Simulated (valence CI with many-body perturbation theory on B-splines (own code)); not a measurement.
## E1 line list for Fr⁴⁺

Calculated by relativistic CI+MBPT: five valence electrons over a frozen Dirac-Fock core [Xe] 4f14 5d10, radial functions for each j: 11 s, 11 p, 10 d, 8 f, 5 g, 2 h, with the one-electron correlation potential Σ1, the two-electron term Σ2, the three-electron term Σ3, Breit, model QED; selected CI, second order for the rest, scaled by the run's own slope (own B-spline code, finite nucleus).

No measured levels were compared; by estimate levels hold to about 250 cm⁻¹ or 0.2 % of their energy and the worst to 1 %, as in measured heavy ions of charge 2 to 7; those with d or f electrons hold less well. Among the levels kept, up to 2000 cm⁻¹ of a level comes from second order outside the variational space, and about a tenth of that is noise between levels of different J, which matters for small intervals. The list stops below the first excitations out of the core.

Lines 301 to 350 of 598 in falling wavelength, among levels below 311770 cm⁻¹, chosen from the strongest by gf and those to the six lowest levels. Wavelengths and rates use the calculated energies, so an error of 300 cm⁻¹ moves a line at 140.6 nm by 0.42 % and its rate by three times that or more. Electric multipoles are in the length gauge, E1 and E2 with the static RPA response of the core. Weak lines are less certain than strong ones. Lines between different terms over intervals too small for the method are left out, as are lines whose strength nearly cancels. Where a level lies close to another of its J and parity, the split of strength between their lines is uncertain. The highest levels of a list are the least certain.

Levels are named by their leading jj configuration (3d3/2^4 stands for four electrons in 3d with j = 3/2), which in mixed levels can hold well under half, so a name can repeat and another be missing. Letters in brackets count levels of one name in rising energy.

| λ vac (nm) | Upper | Lower | A (s⁻¹) | S (a.u.) with core polarisation | S without |
| --- | --- | --- | --- | --- | --- |
| 140.6 | (5f7/2 6s^2 6p3/2^2) J=7/2 [a] | (6s^2 6p1/2 6p3/2 6d5/2) J=9/2 | 1.72e+08 | 1.88e+00 | 1.78e+00 |
| 140.6 | (6s 6p1/2^2 6p3/2^2) J=1/2 | (6s^2 6p3/2^3) J=3/2 | 4.03e+06 | 1.10e-02 | 1.68e-02 |
| 139.9 | (5f7/2 6s^2 6p3/2^2) J=5/2 | (6s^2 6p1/2 6p3/2 6d3/2) J=7/2 | 5.33e+07 | 4.32e-01 | 4.47e-01 |
| 139.5 | (6s^2 6p1/2^2 7p3/2) J=3/2 | (6s^2 6p1/2^2 6d3/2) J=3/2 | 8.64e+07 | 4.63e-01 | 4.39e-01 |
| 139.3 | (6s^2 6p1/2 6p3/2 7p3/2) J=3/2 [c] | (6s^2 6p1/2 6p3/2 6d5/2) J=5/2 [a] | 1.95e+08 | 1.04e+00 | 9.86e-01 |
| 138.4 | (6s^2 6p1/2 6p3/2 7p3/2) J=5/2 [a] | (6s^2 6p1/2 6p3/2 6d3/2) J=5/2 [a] | 4.14e+07 | 3.25e-01 | 3.17e-01 |
| 136.2 | (5f7/2 6s^2 6p3/2^2) J=5/2 | (6s^2 6p1/2 6p3/2 6d5/2) J=7/2 [a] | 4.00e+07 | 2.99e-01 | 2.81e-01 |
| 136.1 | (6s^2 6p1/2 6p3/2 7p3/2) J=3/2 [a] | (6s^2 6p1/2 6p3/2 6d3/2) J=1/2 [a] | 5.80e+07 | 2.88e-01 | 2.89e-01 |
| 136.0 | (6s^2 6p1/2 6p3/2 7p1/2) J=1/2 | (6s 6p1/2^2 6p3/2^2) J=3/2 | 2.24e+08 | 5.57e-01 | 5.56e-01 |
| 135.7 | (5f5/2 6s^2 6p3/2^2) J=1/2 | (6s^2 6p1/2 6p3/2 6d5/2) J=3/2 [a] | 1.74e+08 | 4.29e-01 | 4.07e-01 |
| 135.7 | (6s^2 6p1/2^2 6f7/2) J=7/2 | (6s^2 6p1/2 6p3/2 6d3/2) J=5/2 [b] | 6.11e+07 | 6.03e-01 | 6.06e-01 |
| 135.6 | (6s^2 6p1/2 6p3/2 6f7/2) J=7/2 | (6s^2 6p3/2^2 6d5/2) J=9/2 | 1.08e+08 | 1.06e+00 | 1.06e+00 |
| 135.2 | (6s^2 6p1/2 6p3/2 7p3/2) J=5/2 [b] | (6s^2 6p1/2 6p3/2 6d5/2) J=5/2 [a] | 2.22e+08 | 1.62e+00 | 1.63e+00 |
| 134.5 | (5f7/2 6s^2 6p1/2 6p3/2) J=3/2 | (6s 6p1/2^2 6p3/2^2) J=5/2 | 1.27e+08 | 6.08e-01 | 5.83e-01 |
| 133.0 | (6s^2 6p1/2 6p3/2 7p3/2) J=3/2 [b] | (6s^2 6p1/2 6p3/2 6d5/2) J=3/2 [a] | 1.41e+08 | 6.56e-01 | 6.60e-01 |
| 132.3 | (6s^2 6p1/2 6p3/2 6f7/2) J=7/2 | (6s^2 6p3/2^2 6d5/2) J=7/2 | 3.69e+07 | 3.37e-01 | 3.28e-01 |
| 131.5 | (5f7/2 6s^2 6p3/2^2) J=7/2 [a] | (6s^2 6p1/2 6p3/2 6d3/2) J=7/2 | 7.62e+07 | 6.85e-01 | 7.19e-01 |
| 129.6 | (5f7/2 6s^2 6p1/2 6p3/2) J=3/2 | (6s^2 6p1/2^2 6d3/2) J=3/2 | 7.28e+07 | 3.13e-01 | 3.35e-01 |
| 129.3 | (6s^2 6p1/2 6p3/2 7p3/2) J=3/2 [c] | (6s^2 6p1/2 6p3/2 6d5/2) J=3/2 [a] | 1.31e+08 | 5.61e-01 | 5.48e-01 |
| 127.9 | (6s^2 6p1/2^2 6f7/2) J=7/2 | (6s^2 6p1/2 6p3/2 6d5/2) J=9/2 | 3.84e+07 | 3.17e-01 | 3.23e-01 |
| 125.6 | (6s^2 6p1/2 6p3/2 7p3/2) J=3/2 [c] | (6s^2 6p1/2 6p3/2 6d3/2) J=5/2 [a] | 6.60e+07 | 2.58e-01 | 2.57e-01 |
| 125.5 | (6s^2 6p3/2^2 7p3/2) J=1/2 | (6s 6p1/2 6p3/2^3) J=3/2 | 2.76e+08 | 5.38e-01 | 5.31e-01 |
| 124.8 | (6s^2 6p3/2^2 7p1/2) J=3/2 | (6s 6p1/2 6p3/2^3) J=5/2 | 6.70e+07 | 2.57e-01 | 2.54e-01 |
| 123.1 | (6s^2 6p1/2 6p3/2 7p3/2) J=5/2 [b] | (6s^2 6p1/2 6p3/2 6d3/2) J=3/2 [a] | 9.01e+07 | 4.97e-01 | 5.18e-01 |
| 123.0 | (5g9/2 6s^2 6p1/2^2) J=9/2 | (5f5/2 6s^2 6p1/2 6p3/2) J=7/2 [b] | 3.76e+07 | 3.46e-01 | 3.67e-01 |
| 119.2 | (6s^2 6p1/2 6p3/2 7p1/2) J=3/2 [b] | (6s 6p1/2^2 6p3/2^2) J=3/2 | 1.25e+08 | 4.17e-01 | 4.16e-01 |
| 118.0 | (6s^2 6p1/2 6p3/2 6f5/2) J=3/2 | (6s 6p1/2 6p3/2^3) J=1/2 | 1.22e+08 | 3.95e-01 | 3.88e-01 |
| 110.8 | (6s^2 6p3/2^2 7p3/2) J=7/2 | (6s 6p1/2 6p3/2^3) J=5/2 | 7.84e+07 | 4.21e-01 | 4.19e-01 |
| 110.5 | (6s^2 6p3/2^2 7p1/2) J=5/2 | (6s^2 6p1/2 6p3/2 6d5/2) J=7/2 [b] | 8.53e+07 | 3.40e-01 | 3.34e-01 |
| 108.0 | (6s^2 6p1/2 6p3/2 6d5/2) J=5/2 [a] | (6s^2 6p3/2^3) J=3/2 | 1.02e+07 | 3.79e-02 | 7.24e-02 |
| 107.8 | (6s 6p1/2^2 6p3/2 6d3/2) J=7/2 | (6s^2 6p1/2 6p3/2 6d3/2) J=5/2 [b] | 6.55e+07 | 3.24e-01 | 5.24e-01 |
| 103.4 | (5f7/2 6s 6p1/2^2 6p3/2) J=11/2 | (5f7/2 6s^2 6p1/2 6p3/2) J=11/2 | 9.27e+07 | 6.06e-01 | 9.52e-01 |
| 102.9 | (6s^2 6p1/2 6p3/2 6f5/2) J=7/2 | (6s 6p1/2 6p3/2^3) J=5/2 | 6.15e+07 | 2.65e-01 | 2.77e-01 |
| 102.9 | (6s 6p1/2^2 6p3/2^2) J=5/2 | (6s^2 6p1/2 6p3/2^2) J=5/2 | 2.97e+07 | 9.59e-02 | 1.73e-01 |
| 101.6 | (5f5/2 6s 6p1/2^2 6p3/2) J=7/2 | (5f5/2 6s^2 6p1/2 6p3/2) J=9/2 | 5.00e+07 | 2.07e-01 | 2.81e-01 |
| 101.5 | (6s^2 6p3/2^2 7p1/2) J=5/2 | (6s^2 6p1/2 6p3/2 6d3/2) J=5/2 [b] | 9.17e+07 | 2.84e-01 | 2.77e-01 |
| 100.6 | (6s^2 6p3/2^2 7p3/2) J=5/2 | (6s^2 6p1/2 6p3/2 6d5/2) J=5/2 [b] | 9.19e+07 | 2.77e-01 | 2.64e-01 |
| 99.73 | (6s^2 6p1/2 6p3/2 6d3/2) J=5/2 [b] | (6s^2 6p3/2^3) J=3/2 | 1.08e+07 | 3.18e-02 | 5.78e-02 |
| 99.44 | (5f7/2 6s 6p1/2^2 6p3/2) J=9/2 | (5f7/2 6s^2 6p1/2 6p3/2) J=7/2 [a] | 4.42e+07 | 2.14e-01 | 3.80e-01 |
| 98.26 | (6s 6p1/2^2 6p3/2 6d5/2) J=9/2 | (6s^2 6p1/2 6p3/2 6d5/2) J=9/2 | 9.87e+07 | 4.62e-01 | 7.37e-01 |
| 98.23 | (5f7/2 6s 6p1/2^2 6p3/2) J=9/2 | (5f7/2 6s^2 6p1/2 6p3/2) J=9/2 [a] | 1.14e+08 | 5.33e-01 | 7.95e-01 |
| 97.82 | (5f5/2 6s 6p1/2^2 6p3/2) J=1/2 | (5f5/2 6s^2 6p1/2 6p3/2) J=3/2 [a] | 2.30e+08 | 2.13e-01 | 2.70e-01 |
| 97.69 | (6s^2 6p1/2^2 7d5/2) J=5/2 | (5f7/2 6s^2 6p1/2^2) J=7/2 | 1.17e+08 | 3.22e-01 | 2.67e-01 |
| 96.81 | (6s 6p1/2^2 6p3/2 7s) J=5/2 | (6s^2 6p1/2 6p3/2 7s) J=5/2 | 1.50e+08 | 4.02e-01 | 5.87e-01 |
| 96.44 | (6s^2 6p1/2 6p3/2 6d5/2) J=3/2 [b] | (6s^2 6p3/2^3) J=3/2 | 5.62e+06 | 9.96e-03 | 1.13e-02 |
| 96.18 | (6s^2 6p1/2^2 7d3/2) J=3/2 | (5f5/2 6s^2 6p1/2^2) J=5/2 | 1.48e+08 | 2.60e-01 | 2.12e-01 |
| 96.14 | (6s^2 6p1/2^2 7s) J=1/2 | (6s^2 6p1/2 6p3/2^2) J=1/2 | 1.78e+07 | 1.56e-02 | 2.94e-02 |
| 96.10 | (6s^2 6p1/2^2 6f5/2) J=5/2 | (6s 6p1/2^2 6p3/2^2) J=3/2 | 1.50e+08 | 3.93e-01 | 4.04e-01 |
| 96.00 | (5f5/2 6s 6p1/2^2 6p3/2) J=5/2 | (5f5/2 6s^2 6p1/2 6p3/2) J=5/2 [a] | 1.03e+08 | 2.69e-01 | 3.88e-01 |
| 95.64 | (6s 6p1/2^2 6p3/2^2) J=5/2 | (6s^2 6p1/2 6p3/2^2) J=3/2 | 6.84e+07 | 1.77e-01 | 3.06e-01 |

Timing: the run behind this took 12 min of wall time on one thread of Intel Xeon at 2.3 GHz. The host was shared with other jobs.
